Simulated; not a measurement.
`C#[C][Zn][F]` + `O[SiH3]` → `[F][Zn][O][SiH3]` + `C#C`  (ligand exchange at a Zn–C bond)

Isolated molecules relaxed with PBE0-D4/def2-TZVP; ΔE leaves out vibrations. CBS: MP2 limit from def2 TZ/QZ plus the TZ coupled-cluster correction, frozen cores. This one scheme is used for every species. Functionals use def2-TZVPP. B3LYP here is the variant with VWN-RPA as its local correlation; programs differ in this. HSE06 is defined as in plane-wave codes. Scalar relativity is left out up to krypton. Each species was taken in one conformer, which may not be the lowest.

```csv
level,ΔE (kJ/mol),difference from CCSD(T)/CBS
LDA (SPW92),10.4,18.2
revPBE-D4,8.2,16.0
B97M-V,-0.8,7.0
PBE0-D4,6.2,14.0
HSE06-D4,6.3,14.1
BHLYP-D4,-4.5,3.3
ωB97M-V,3.3,11.1
revPBE,9.6,17.4
BLYP,1.6,9.4
B3LYP,0.6,8.4
CAM-B3LYP,-1.7,6.1
MP2/def2-SVP,-15.5,-7.7
SCS-MP2/def2-TZVPP,-2.3,5.5
CCSD/def2-TZVPP,-2.0,5.8
CCSD(T)/def2-TZVPP,0.5,8.3
MP2/def2-QZVPP,-5.3,2.5
CCSD(T)/CBS,-7.8,0
```

Largest T1 diagnostic among the species: 0.017.

In def2-TZVPP, CCSD(T) changes the Hartree–Fock value by +10.1 kJ/mol (the triples alone add +2.5 kJ/mol) and MP2 changes it by +11.4 kJ/mol. At CCSD(T), def2-SVP lies −7.9 kJ/mol from the extrapolated value and def2-TZVPP +8.3 kJ/mol.

CCSD(T)/CBS has its own doubt, a few kJ/mol, so smaller differences from it don't rank the levels.

Wall-clock times of runs on species here (4 to 7 atoms): CCSD(T)/def2-SVP single point (2 runs), 0.25 to 0.4 s each on 2 threads; PBE0-D4/def2-TZVP vibrational analysis (4 runs), 6 to 75 s each on 2 to 4 threads. The processor was Arm Neoverse V1 (where recorded). Some hosts were shared with other jobs. The program was a development build.
